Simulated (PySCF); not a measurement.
**What settings do to a single point of [Ra(NC)]+**

The sound run of [Ra(NC)]+ (singlet) uses PySCF 2.14.0, RKS PBE, Ra CRENBL with ECP78, N def2-SVP, C def2-SVP; non-relativistic Hamiltonian with scalar-relativistic core potentials where named; density fitting; no spin-orbit coupling, grid (50, 194), threshold 1e-8 Eh and 55 cycles, at the relaxed geometry:

```xyz
3

Ra    0.0000    0.0000   -0.1939
N     0.0000    0.0000    2.2745
C     0.0000    0.0000    3.4743
```

There Ra1 has a Mulliken charge of 1.49 e and the dipole about the centre of mass is 9.30 D. Each run below changes one thing and starts from free metal ions and neutral atoms unless it says otherwise; with 55 cycles, smearing, a level shift and second-order steps follow where DIIS fails, and their cycles count. Energy shifts count from the sound run.

```
                                                       change    outcome  cycles  energy shift (eV)  largest force component (eV/Å)  charge on Ra1 (e)  dipole about the centre of mass (D)
                                             threshold 0.0001  converged       9             0.0001                            0.02               1.49                                 9.34
start from a density of up to 30 smeared cycles (not counted)  converged       8             0.0000                            0.02               1.49                                 9.30
```

**Question.** One further run converged with energy shift (eV) 1.12, largest force component (eV/Å) 9.06, charge on Ra1 (e) 1.48, dipole about the centre of mass (D) 10.46. Which change was it?
A. grid (10, 14)
B. N2 put 0.8 Å from Ra1, limit 70 cycles
C. all coordinates × 1.12

**Answer.** C.

**Question.** And the other changes listed?

**Answer.** 
```csv
change,outcome,cycles,energy shift (eV),largest force component (eV/Å),charge on Ra1 (e),dipole about the centre of mass (D)
"grid (10, 14)",converged,11,-2.38,7.36,1.58,9.53
"N2 put 0.8 Å from Ra1, limit 70 cycles",not converged,70,–,–,–,–
```

Unsound on purpose, so not properties of the compound: grid (10, 14).

Forces carry noise of the integration grid, about 0.01 to 0.03 eV/Å.

Run times: 7 timed runs behind this (inputs of 3 atoms; 1 unconverged or failed) lasted 0.9 to 5.6 s of wall time each (median 1.4 s), on 2 threads of Intel Xeon Platinum 8375C (Ice Lake). The hosts were shared, so the times are rough.
